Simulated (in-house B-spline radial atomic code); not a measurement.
Atomic self-consistent-field run: U VI (U5+). All numbers are computed (scalar-relativistic (X2C) CAM-B3LYP, spin-polarised, spherical fractional occupations, exact exchange averaged over the configuration; Fermi nucleus of rms radius 5.8571 fm) with an all-electron radial atomic-structure program (B-spline basis), not measured.

Command:
```bash
python run_scf.py task.json out
```
Settings (nuclear radius in fm, mass in u):
```
Z                92
configuration    [Rn] 5f1
hamiltonian      x2c
method           camb3lyp
spin_polarised   True
nucleus          fermi
rms_radius       5.8571
atomic_mass      238.05079
speed_of_light   137.035999084
exact_exchange   averaged over the configuration
```

Output (hartree, bohr):
```
 radial grid: 70 intervals, B-splines of order 8, outer radius 33.6842 bohr

 iter        energy (Eh)    residual
    1      -27976.864135    1.38e+00
    2      -27983.626020    2.52e-01
    3      -27985.003604    7.42e-02
    4      -27985.107964    2.54e-02
    5      -27985.118755    8.29e-03
    6      -27985.120290    1.35e-03
    7      -27985.120321    5.17e-04
    8      -27985.120325    1.96e-05
    9      -27985.120325    1.33e-06
   10      -27985.120325    1.36e-07

 total energy                    -27985.12033
 kinetic                           34273.5885
 electron-nucleus                 -72069.3124
 Hartree                           10295.6021
 exact exchange                      -97.6633
 exchange-correlation               -387.3352

 orbital      occ     eigenvalue          <r>       <r^2>       <1/r>       r_max
 1s up      1.000     -4250.0971    0.0127133 0.000233641     141.648     0.00705
 1s down    1.000     -4250.0971    0.0127133 0.000233641     141.648     0.00705
 2s up      1.000      -797.4393    0.0562958  0.00382927     33.8944     0.04809
 2s down    1.000      -797.4392    0.0562958  0.00382927     33.8944     0.04809
 2p up      3.000      -668.6108    0.0525522  0.00340305     24.7754     0.04039
 2p down    3.000      -668.6108    0.0525521  0.00340304     24.7754     0.04039
 3s up      1.000      -203.6267     0.147157   0.0249459     11.9556      0.1369
 3s down    1.000      -203.6221     0.147156   0.0249455     11.9558      0.1369
 3p up      3.000      -167.5813     0.150839   0.0265232     9.58092      0.1389
 3p down    3.000      -167.5764     0.150837   0.0265226     9.58106      0.1389
 3d up      5.000      -133.8649     0.138268   0.0223575     8.66298      0.1139
 3d down    5.000      -133.8606     0.138265   0.0223566     8.66313      0.1139
 4s up      1.000       -53.8307      0.32013    0.115828     5.01455      0.3051
 4s down    1.000       -53.8277     0.320136    0.115831     5.01432      0.3051
 4p up      3.000       -41.9358     0.343221    0.133941     4.18109      0.3245
 4p down    3.000       -41.9332     0.343223     0.13394     4.18096      0.3245
 4d up      5.000       -29.2403     0.357866    0.147461     3.71202      0.3289
 4d down    5.000       -29.2373     0.357857    0.147449     3.71197      0.3289
 5s up      1.000       -13.7446     0.667985     0.49865      2.1864      0.6346
 5s down    1.000       -13.7286     0.667593    0.498063     2.18815      0.6344
 5p up      3.000       -10.0119     0.747179    0.626248     1.83503      0.7013
 5p down    3.000        -9.9905     0.746615    0.625318     1.83683      0.7009
 4f up      7.000       -16.0994     0.354664    0.147262     3.35193      0.2857
 4f down    7.000       -16.0939     0.354653    0.147239     3.35186      0.2857
 5d up      5.000        -5.8547     0.876769    0.871418     1.51073      0.7952
 5d down    5.000        -5.8249     0.875943     0.86986     1.51258      0.7945
 6s up      1.000        -3.8011      1.42618     2.26248     0.94706       1.331
 6s down    1.000        -3.7779      1.42872     2.27067     0.94474       1.332
 6p up      3.000        -2.7703      1.67285     3.11792    0.779185       1.545
 6p down    3.000        -2.7522      1.67766      3.1358    0.776181       1.548
 5f up      1.000        -2.1611      1.25714     1.85516     1.03022       1.021
```

Run time, properties included: 6.4 s on 1 thread of Arm Neoverse N1, on a shared host.

One-electron X2C: radii and densities carry no picture-change correction, so inner-shell <1/r> comes out high (for 1s by about 2 % at Z = 33, 5 % at 54, 10 % at 75, 30 % at 118) and <r> low.
